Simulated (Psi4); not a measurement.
Here is a job for Psi4.
```
memory 2 GB

molecule {
-1 2
  F    -1.06630000   -0.74440000   -0.06750000
  C    -0.00230000    0.07460000    0.00820000
  F     1.10940000   -0.67610000   -0.08880000
  H    -0.00830000    0.57280000    0.98710000
  H    -0.03250000    0.77310000   -0.83900000
}

set basis 6-31g**
set reference uks

energy('tpss')
print_variables()
```

Problem. Give the nuclear repulsion energy at the level TPSS/6-31G** in Psi4.

Solution. 77.8198 Eh

Problem. Give the number of basis functions at the level TPSS/6-31G**.

Solution. 55

Problem. Give the <S^2> at the level TPSS/6-31G**.

Solution. 0.754

Problem. What is the computed total energy (TPSS/6-31G**)?

Solution. -238.7923 Eh

A gas-phase anion may not be bound at this level; its values then depend on the basis.

These values belong to the state on which the SCF converged, which isn't shown to be the lowest.
